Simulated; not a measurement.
Task: Isoelectronic series with 70 electrons, each ion in its NIST ground configuration. Method: scalar-relativistic Kohn-Sham, r2SCAN, spin-polarised, spherical densities, finite nucleus; open shells are filled with parallel spins first (spin-orbit coupling, left out, can overturn this in heavy ions); meta-GGA in the generalised Kohn-Sham scheme; Fermi nuclear charge, rms radius of each element as measured or else 0.836 A^(1/3) + 0.57 fm; computed with a radial shooting solver on a logarithmic mesh with Libxc functionals. Total energies (hartree) and mean radii <r> (bohr) (* marks an orbital that is empty in some or all of the ions):

ion    configuration  E (hartree)      4f     6s*
Yb     [Xe] 4f14 6s2  -14059.5974  0.7877   3.981
Ta3+   [Xe] 4f14 5d2  -15602.2744  0.6387   2.670
Os6+   [Xe] 4f14 5d2  -17244.5423  0.5529   2.109
Au9+   [Xe] 4f14 5d2  -18988.1865  0.4934   1.782
Pb12+  [Xe] 4f14 5d2  -20835.7976  0.4481   1.556
Ra18+  [Xe] 4f14 5d2  -24855.8614  0.3817   1.255
Pa21+  [Xe] 4f14 5d2  -27036.5980  0.3562   1.147
Pu24+  [Xe] 4f14 5d2  -29335.9981  0.3343   1.056
Bk27+  [Xe] 4f14 5d2  -31761.8289  0.3151  0.9789
Fm30+  [Xe] 4f14 5d2  -34317.8982  0.2981  0.9116
Lr33+  [Xe] 4f14 5d2  -37012.0615  0.2830  0.8525
Sg36+  [Xe] 4f14 5d2  -39852.9527  0.2695  0.7998
Mt39+  [Xe] 4f14 5d2  -42848.8627  0.2572  0.7526

Estimate the row of At15+ ([Xe] 4f14 5d2).

Result: E (hartree) -22790.6302; 4f 0.4118; 6s* 1.388.

Cost: 14 timed runs behind this needed 0.25 to 0.55 s of wall time each (median 0.26 s), on one thread (processor not recorded).
